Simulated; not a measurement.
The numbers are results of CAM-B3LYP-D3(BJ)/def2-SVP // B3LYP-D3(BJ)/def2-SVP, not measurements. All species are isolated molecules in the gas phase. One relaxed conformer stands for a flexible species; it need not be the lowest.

Reference species: adamantane-like cage (HSi)3(methylSi)O6 (neutral, multiplicity 1).

```yaml
HOMO: -10.59 eV
LUMO: 2.23 eV
HOMO–LUMO gap: 12.82 eV
```

After one change: the HOMO increases by 1.87 eV; the LUMO drops by 0.87 eV; the HOMO–LUMO gap falls by 2.74 eV.

Q: Which change was made? The new species is one of these.
A. adamantane-like cage (HSi)3(phenylSi)O6
B. adamantane-like cage (HSi)3(trifluoromethylSi)O6
C. adamantane-like cage (HSi)3(benzylSi)O6
D. adamantane-like cage (HSi)3(allylSi)O6

A: D, adamantane-like cage (HSi)3(allylSi)O6
